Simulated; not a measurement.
All-electron atom: Lr4+ in [Rn] 5f13. All-electron calculation, non-relativistic Kohn-Sham, SCAN, spin-polarised, spherical densities, point nucleus; open shells are filled with parallel spins first (spin-orbit coupling, left out, can overturn this in heavy ions); meta-GGA in the generalised Kohn-Sham scheme; relativity is left out, which matters for an element this heavy. Program: a radial shooting solver on a logarithmic mesh with Libxc functionals. Some entries of the table are withheld. Estimate them.

orbital,occ.,eigenvalue (hartree),r(max) (bohr),<1/r> (bohr^-1)
1s down,1,-4673.168,0.009745,102.4
1s up,1,-4673.168,0.009745,102.4
2s up,1,-831.3611,0.05251,24.43
2s down,1,-831.3596,0.05251,24.43
2p up,3,-807.3092,0.04063,24.47
2p down,3,-807.3083,0.04062,24.47
3s up,1,-218.8915,0.1409,9.725
3s down,1,-218.8866,0.1409,9.725
3p up,3,-206.7332,0.1317,9.683
3p down,3,-206.7278,0.1317,9.683
3d up,5,-184.0517,0.1024,9.641
3d down,5,-184.0459,0.1024,9.641
4s up,1,-59.83816,0.3025,4.513
4s down,1,-59.83534,0.3025,4.513
4p up,3,-53.96379,0.2985,4.436
4p down,3,-53.96036,0.2985,4.436
4d up,5,-43.00250,0.2850,4.297
4d down,5,-42.99780,0.2850,4.297
4f up,7,-27.75024,0.2368,4.098
4f down,7,-27.74268,0.2368,4.098
5s up,1,-14.52777,0.6054,2.159
5s down,1,-14.49321,0.6052,2.160
5p up,3,-12.07675,0.6184,2.072
5p down,3,-12.04213,0.6182,2.072
5d up,5,-7.70882,0.6481,1.881
5d down,5,-7.67507,0.6479,1.881
6s up,1,-3.14195,1.281,(1)
6s down,1,-3.14082,1.283,(2)
5f up,7,-2.44578,0.7288,(3)
6p up,3,-2.43508,1.390,(4)
6p down,3,-2.43152,1.393,(5)
5f down,6,-2.41610,0.7289,(6)

Answer. 
(1) 6s up <1/r> (bohr^-1): 0.9162
(2) 6s down <1/r> (bohr^-1): 0.9156
(3) 5f up <1/r> (bohr^-1): 1.460
(4) 6p up <1/r> (bohr^-1): 0.8266
(5) 6p down <1/r> (bohr^-1): 0.8265
(6) 5f down <1/r> (bohr^-1): 1.457

Time and hardware: the run behind this needed 0.4 s (wall time) on one thread (processor not recorded).
